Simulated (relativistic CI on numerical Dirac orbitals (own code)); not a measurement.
# Level scheme of Cf⁵²⁺

Computed by Dirac-Coulomb-Breit CI, separate exchange-only KLI orbitals for each configuration, a model potential for QED, unscaled Slater integrals (own radial code, finite nucleus).

Configuration list (outside the closed core [Ar] 3d10): 4s²4p⁶4d¹⁰, 4s²4p⁶4d⁹4f, 4s²4p⁵4d¹⁰4f, 4s4p⁶4d¹⁰4f, 4s²4p⁶4d⁹5s, 4s²4p⁶4d⁹5p, 4s²4p⁶4d⁹5d, 4s²4p⁵4d¹⁰5s, 4s²4p⁶4d⁹5f, 4s²4p⁵4d¹⁰5p, 4s²4p⁶4d⁹5g, 4s²4p⁶4d⁹6s, 4s²4p⁵4d¹⁰5d, 4s4p⁶4d¹⁰5s, 4s²4p⁶4d⁹6p, 4s²4p⁵4d¹⁰5f, 4s²4p⁶4d⁹6d, 4p⁶4d¹⁰4f², 4p⁶4d⁹4f³, 4p⁵4d¹⁰4f³, 4p⁶4d⁹4f²5s, 4p⁶4d⁹4f²5p, 4p⁶4d⁹4f²5d. Double excitations out of closed p, d and f shells are left out; levels of such configurations are missing from the list, as are those of other unlisted configurations, and high levels can miss mixing partners. These lack a partner that the ground configuration has and come out too high: 4s²4p⁵4d¹⁰5s, 4s²4p⁶4d⁹5f, 4s²4p⁵4d¹⁰5p, 4s²4p⁶4d⁹5g, 4s²4p⁶4d⁹6s.

```
No.  Configuration  Term  J   E (eV)    %  Lifetime (s)
  1     4s²4p⁶4d¹⁰    ¹S  0     0.00  100              
  2    4s²4p⁶4d⁹4f   ³P°  0   307.85  100              
  3    4s²4p⁶4d⁹4f   ³P°  1   313.09   71      7.63e-10
  4    4s²4p⁶4d⁹4f   ³H°  5   318.46   55              
  5    4s²4p⁶4d⁹4f   ³D°  2   319.84   53      1.64e-04
  6    4s²4p⁶4d⁹4f   ³F°  3   324.00   56      2.10e-03
  7    4s²4p⁶4d⁹4f   ³G°  4   324.90   50      1.38e-03
  8    4s²4p⁶4d⁹4f   ³H°  6   337.90  100      2.13e-05
  9    4s²4p⁶4d⁹4f   ¹D°  2   339.54   51      2.66e-06
 10    4s²4p⁶4d⁹4f   ³F°  4   345.65   66      1.50e-05
 11    4s²4p⁶4d⁹4f   ³G°  5   348.30   81      1.18e-05
 12    4s²4p⁶4d⁹4f   ³D°  3   349.39   47      7.87e-06
 13    4s²4p⁶4d⁹4f   ³D°  1   360.68   62      1.29e-12
 14    4s²4p⁶4d⁹4f   ³H°  4   392.22   82      3.01e-07
 15    4s²4p⁶4d⁹4f   ³F°  2   395.52   49      2.89e-07
 16    4s²4p⁶4d⁹4f   ³G°  3   403.35   69      2.72e-07
 17    4s²4p⁶4d⁹4f   ³D°  2   412.22   43      3.17e-07
 18    4s²4p⁶4d⁹4f   ³H°  5   416.89   44      2.65e-07
 19    4s²4p⁶4d⁹4f   ³F°  3   421.39   40      2.71e-07
 20    4s²4p⁶4d⁹4f   ³G°  4   422.91   47      2.74e-07
 21    4s²4p⁶4d⁹4f   ¹P°  1   444.86   88      9.54e-14
 22   4s²4p⁵4d¹⁰4f    ³D  1   680.42  100      3.70e-13
 23   4s²4p⁵4d¹⁰4f    ³G  4   687.71   55      3.54e-13
 24   4s²4p⁵4d¹⁰4f    ³D  2   688.18   60      3.61e-13
 25   4s²4p⁵4d¹⁰4f    ³F  3   692.50   52      3.53e-13
 26   4s²4p⁵4d¹⁰4f    ³G  5   706.80  100      3.57e-13
 27   4s²4p⁵4d¹⁰4f    ¹F  3   711.67   45      3.61e-13
 28   4s²4p⁵4d¹⁰4f    ³F  4   716.75   70      3.49e-13
 29   4s²4p⁵4d¹⁰4f    ¹D  2   718.80   64      3.73e-13
 30    4s²4p⁶4d⁹5s    ³D  3   903.80  100      1.62e-08
 31    4s²4p⁶4d⁹5s    ¹D  2   905.55   58      2.58e-10
 32    4s²4p⁶4d⁹5s    ³D  1   979.63  100      1.20e-08
 33    4s²4p⁶4d⁹5s    ³D  2   980.82   58      3.15e-10
 34    4s²4p⁶4d⁹5p   ³P°  2   989.49   50      2.03e-11
 35    4s²4p⁶4d⁹5p   ³F°  3   990.65   45      1.95e-11
 36    4s²4p⁶4d⁹5p   ³F°  2  1065.55   76      1.96e-11
 37    4s²4p⁶4d⁹5p   ³D°  1  1068.51   49      1.17e-13
 38   4s²4p⁵4d¹⁰4f    ³G  3  1079.85   72      5.96e-14
 39   4s²4p⁵4d¹⁰4f    ³F  2  1089.33   44      6.04e-14
 40   4s²4p⁵4d¹⁰4f    ³D  3  1102.53   52      6.09e-14
 41   4s²4p⁵4d¹⁰4f    ³G  4  1105.24   41      5.91e-14
 42    4s²4p⁶4d⁹5p   ³F°  4  1149.41  100      8.27e-13
 43    4s²4p⁶4d⁹5p   ¹D°  2  1150.75   48      8.80e-13
 44    4s²4p⁶4d⁹5p   ¹P°  1  1151.12   59      8.17e-14
 45    4s²4p⁶4d⁹5p   ³D°  3  1154.00   72      7.84e-13
 46    4s²4p⁶4d⁹5p   ³P°  0  1222.28  100      8.70e-13
 47    4s²4p⁶4d⁹5p   ³P°  1  1226.14   48      5.42e-13
 48    4s²4p⁶4d⁹5p   ³F°  3  1226.57   53      8.15e-13
 49    4s²4p⁶4d⁹5p   ³D°  2  1228.83   53      8.13e-13
 50    4s4p⁶4d¹⁰4f   ³F°  2  1268.66  100      9.07e-14
 51    4s4p⁶4d¹⁰4f   ³F°  3  1271.55   74      9.02e-14
 52   4s²4p⁵4d¹⁰5s   ³P°  2  1272.59   98      3.04e-13
 53    4s²4p⁶4d⁹5d    ³P  1  1274.63   45      2.51e-13
 54   4s²4p⁵4d¹⁰5s   ¹P°  1  1275.29   66      5.31e-14
 55    4s²4p⁶4d⁹5d    ³G  4  1280.00   51      2.19e-13
 56    4s²4p⁶4d⁹5d    ³D  2  1280.60   50      2.27e-13
 57    4s²4p⁶4d⁹5d    ³F  3  1283.19   49      2.13e-13
 58    4s4p⁶4d¹⁰4f   ³F°  4  1291.10  100      9.05e-14
 59    4s4p⁶4d¹⁰4f   ¹F°  3  1297.08   74      9.07e-14
 60    4s²4p⁶4d⁹5d    ¹P  1  1308.85   56      3.97e-13
 61    4s²4p⁶4d⁹5d    ³G  5  1310.55  100      3.75e-13
 62    4s²4p⁶4d⁹5d    ³D  3  1313.64   61      3.66e-13
 63    4s²4p⁶4d⁹5d    ¹D  2  1314.02   48      3.59e-13
 64    4s²4p⁶4d⁹5d    ³F  4  1315.23   81      3.63e-13
 65    4s²4p⁶4d⁹5d    ³P  0  1326.89   79      3.32e-13
 66    4s²4p⁶4d⁹5d    ³D  1  1353.87   42      2.47e-13
 67    4s²4p⁶4d⁹5d    ³G  3  1355.62   82      2.22e-13
 68    4s²4p⁶4d⁹5d    ³F  2  1356.62   34      2.88e-13
 69   4s²4p⁵4d¹⁰5p    ³P  1  1360.73   37      2.32e-13
 70    4s²4p⁶4d⁹5d    ³F  2  1362.72   32      2.14e-13
```

Energies count from the lowest computed level; ° marks odd parity; lifetimes are radiative, by E1, M1, E2, M2, E3 decay to levels of this space only; some are left blank where a channel outside the calculation adds to the decay or the decay crosses a small, uncertain gap.

The mean weight of the leading LS term, summed over parents, in these 70 levels is 65 %, and that of the leading jj configuration (from the same eigenvectors) 96 %, so jj coupling describes them better and the LS labels are nominal.

At this charge energies of transitions that change n are usually good to better than 1 %, and those within a shell (Δn = 0) to a few per cent.

LS names give the leading component of a level, which can be under half, so a name can repeat, a term be missing and a line seem to break the LS rules.

Run time: the run behind this needed 4.3 s (wall time) on one thread of Intel Xeon Platinum 8375C (Ice Lake). The host was shared with other jobs, which can slow a run.
